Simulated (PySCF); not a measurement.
C₈H₆. Atoms are numbered in the order given.

```xyz
14

C     -0.0651    -2.1715     0.0000
C      1.0957    -1.4760     0.0000
C      0.7338    -0.0383     0.0000
C      1.2284     1.2184     0.0000
C      0.0651     2.1715     0.0000
C     -1.0957     1.4760     0.0000
C     -0.7338     0.0383     0.0000
C     -1.2284    -1.2184     0.0000
H     -0.1665    -3.2586     0.0000
H      2.1046    -1.8896     0.0000
H      2.2763     1.5276     0.0000
H      0.1665     3.2586     0.0000
H     -2.1046     1.8896     0.0000
H     -2.2763    -1.5276     0.0000
```
Charge 0, spin multiplicity 1.

The structure is a stationary point at ωB97X-D3(BJ)/def2-SVP.

The numbers are results of PBE/def2-TZVP run with PySCF, not measurements.

ESP charges are fitted to the potential on shells at 1.4 to 2.0 van der Waals radii. Atomic charges (e):

```csv
atom,IAO,Mulliken,Löwdin,ESP fit,meta-Löwdin
C1,-0.18,-0.01,-0.14,-0.07,-0.15
C2,-0.16,-0.30,-0.11,-0.44,-0.13
C3,-0.02,0.13,-0.11,0.25,-0.02
C4,-0.11,-0.16,-0.06,-0.27,-0.09
C5,-0.18,-0.01,-0.14,-0.07,-0.15
C6,-0.16,-0.30,-0.11,-0.44,-0.13
C7,-0.02,0.13,-0.11,0.25,-0.02
C8,-0.11,-0.16,-0.06,-0.27,-0.09
H9,0.15,0.11,0.13,0.14,0.12
H10,0.16,0.11,0.14,0.21,0.13
H11,0.16,0.12,0.14,0.18,0.13
H12,0.15,0.11,0.13,0.14,0.12
H13,0.16,0.11,0.14,0.21,0.13
H14,0.16,0.12,0.14,0.18,0.13
```

Computed Mayer and Wiberg (Löwdin basis) orders of the bonds:
```tsv
bond	Mayer	Wiberg
C1–C2	1.80	1.89
C2–C3	1.01	1.17
C3–C4	1.63	1.74
C4–C5	1.00	1.19
C5–C6	1.80	1.89
C3–C7	1.06	1.07
C6–C7	1.01	1.17
C1–C8	1.00	1.19
C7–C8	1.63	1.74
C1–H9	0.96	0.85
C2–H10	0.97	0.85
C4–H11	0.96	0.85
C5–H12	0.96	0.85
C6–H13	0.97	0.85
C8–H14	0.96	0.85
```
